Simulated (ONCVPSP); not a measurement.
# Logarithmic derivatives: Np, ONCV

ONCVPSP 4.0.1 input, shortened (lines: element, Z, core and valence counts, functional; n l f; lmax; l rc ep ncon nbas qcut; lloc lpopt rc5 dvloc0; l nproj debl; icmod fcfact rcfact), PBE, scalar-relativistic:

```
  Np 93.00   14    5        4      upf
    1    0    2.00
    2    0    2.00
    2    1    6.00
    3    0    2.00
    3    1    6.00
    3    2   10.00
    4    0    2.00
    4    1    6.00
    4    2   10.00
    4    3   14.00
    5    0    2.00
    5    1    6.00
    5    2   10.00
    6    0    2.00
    5    3    4.00
    6    1    6.00
    6    2    1.00
    7    0    1.75
    7    1    0.25
    3
    0    2.70    0.00    3    7    2.40
    1    3.05    0.00    4    8    4.80
    2    2.85    0.00    4    8    3.20
    3    1.95    0.00    4    9    9.80
    4    5    1.50    0.00
    0    3    2.20
    1    2    2.30
    2    2    3.90
    3    3    1.40
    3    5.50    1.25
```

The phase is arctan(r·R′/R) of the radial function R(r), unwrapped; energies in Ha, scanned from -2 to 5 Ha. A pole is an energy at which the radial function vanishes at the test radius. The pseudo phase is shifted by a multiple of π to meet the all-electron one at the reference energy, and phase errors are pseudo minus all-electron; the curves can meet again beyond the range given. Levels narrower than the energy grid can be missing from the lists of poles.

For each channel, where are the poles, and over which energies does the pseudopotential scatter like the atom?

```
channel  radius (bohr)  reference energy (Ha)  poles, all-electron      poles, pseudo  unbroken range about the reference energy with phases within 0.05 rad  phase error 1 Ha above the reference energy (rad)
      s           2.74                  -0.17          -1.79, 1.79  -1.01, 1.79, 4.93                                                            -0.8 to 4.9                                             +0.001
      p           3.09                  -0.05          -0.81, 1.89  -0.81, 1.64, 2.28                                                              below 1.7                                             -0.006
      d           2.89                  -0.09           0.50, 3.81         0.49, 3.81                                                              below 1.6                                             -0.003
      f           1.97                  -0.17                 0.24               0.24                                                        the whole range                                             +0.000
```

Note: ghosts flagged at negative energy: s at -28.3 eV; GHOST(+) flagged for p at 49.4 eV, s at 134.2 eV, s at 393.2 eV. A true bound ghost makes a file unfit for plane-wave use.

Phases in the d channel:

| E (Ha) | all-electron | pseudo |
| --- | --- | --- |
| -1.98 | 1.345 | 1.345 |
| -1.62 | 1.310 | 1.310 |
| -1.26 | 1.252 | 1.252 |
| -0.90 | 1.137 | 1.137 |
| -0.54 | 0.785 | 0.784 |
| -0.18 | -0.717 | -0.718 |
| 0.18 | -1.398 | -1.398 |
| 0.54 | -1.588 | -1.589 |
| 0.90 | -1.717 | -1.719 |
| 1.26 | -1.899 | -1.907 |
| 1.62 | -2.499 | -2.542 |
| 1.98 | -4.031 | -4.057 |
| 2.34 | -4.434 | -4.440 |
| 2.70 | -4.563 | -4.565 |
| 3.06 | -4.629 | -4.630 |
| 3.42 | -4.674 | -4.674 |
| 3.78 | -4.709 | -4.709 |
| 4.14 | -4.742 | -4.742 |
| 4.50 | -4.777 | -4.779 |
| 4.86 | -4.824 | -4.831 |

The phases are scanned on a grid, which can step over a narrow ghost, so a range of agreement may be shorter than given.

Run time: the ONCVPSP run behind this took 6.1 s of wall time on one thread (processor not recorded). The command was `oncvpsp.x < Np.dat > Np.out`.
